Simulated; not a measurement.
Reactions of ClGaH4O2Si (`[OH][Ga]([Cl])[O][SiH3]`).

Computed with an electronic-structure code on PBE0-D4/def2-TZVP structures; ΔE is electronic, products minus reactants. CBS: MP2 limit from def2 TZ/QZ plus the TZ coupled-cluster correction, frozen cores. This one scheme is used for every species, atoms too. DFT in def2-TZVPP. No spin–orbit coupling; open shells (•) take unrestricted orbitals. Spin–orbit coupling would lower the free atoms: a little for Cl. Bonds to Br, Ga, Ge are less sure, by a few kJ/mol each and by 10 to 20 or more in all where they break to atoms, as the def2 sets lack core-valence functions. Scalar relativity is left out up to krypton. Each species was taken in one conformer, which may not be the lowest.

```tsv
reaction	PBE-D4 (kJ/mol)	CCSD(T)/CBS(def2) (kJ/mol)
`[OH][Ga]([Cl])[O][SiH3]` + H₂S → `[OH][Ga]([SH])[Cl]` + `O[SiH3]`	-33	-22
`[OH][Ga]([Cl])[O][SiH3]` + `[F][Ge][SH]` → `[OH][Ga]([SH])[Cl]` + `[F][Ge][O][SiH3]`	-36	-38
`[OH][Ga]([Cl])[O][SiH3]` + `CCC` → `C[CH](C)[Ga]([Cl])[O][SiH3]` + H₂O	51	52
`[OH][Ga]([Cl])[O][SiH3]` + `CC(C)BS` → `C[CH](C)[Ga]([Cl])[O][SiH3]` + `OBS`	-70	-66
`[OH][Ga]([Cl])[O][SiH3]` + `[OH][Al]([Cl])[Cl]` → `[SiH3][O][Al]([Cl])[Cl]` + `[OH][Ga]([OH])[Cl]`	-8	-9
`[OH][Ga]([Cl])[O][SiH3]` + `BO[SiH2]C` → `B[O][Ga]([Cl])[O][SiH3]` + `C[SiH2]O`	10	9
`[OH][Ga]([Cl])[O][SiH3]` + `BrBBr` → `[OH][Ga]([Br])[O][SiH3]` + `ClBBr`	-22	-20
`[OH][Ga]([Cl])[O][SiH3]` → Cl• + `[OH][Ga][O][SiH3]`•	424	446
`[OH][Ga]([Cl])[O][SiH3]` → `[OH][Ga]([OH])[Cl]` + `[SiH2]`	322	334
`[OH][Ga]([Cl])[O][SiH3]` + `[CH3][GeH]([CH3])[CH3]` → `[CH3][GeH]([CH3])[SiH3]` + `C[O][Ga]([OH])[Cl]`	146	176
```

Largest T1 diagnostic: 0.016, for `[OH][Ga][O][SiH3]`•.

Wall times of runs on species here (3 to 17 atoms): PBE-D4/def2-TZVPP single point (25 runs), 0.2 to 4.6 s each on 2 to 4 threads, plus one NVIDIA H100 GPU for 3 of the runs; PBE0-D4/def2-TZVP vibrational analysis (19 runs), 0.8 s to 3.7 min each on 2 to 4 threads, plus one NVIDIA H100 GPU for 3 of the runs. They ran on various AMD EPYC, Arm Neoverse and Intel Xeon processors (where recorded). Some hosts and some GPUs were shared with other jobs. The program was a development build.
